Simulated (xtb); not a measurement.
The xtb input:
```
$ xtb mol.xyz --gfn 0 --chrg -1 --json

# file mol.xyz
6

C     -0.08198403     0.82858640    -0.00681169
N      0.04689124    -0.73190230     0.00619811
H     -0.49812098    -1.02854792     0.82390464
H     -0.50963896    -1.04302318    -0.79826373
H      0.59202741     1.11962037     0.87526805
H      0.57939804     1.10374838    -0.90342560
```

Estimate the HOMO-LUMO gap that GFN0-xTB (xtb 6.7.1) returns for this input.

5.54 eV

Predict the partial charges in atom order from GFN0-xTB.

C1 -0.27, N2 -1.18, H3 0.23, H4 0.23, H5 0.00, H6 0.00

Give the total energy at the level GFN0-xTB.

-8.6038 Eh
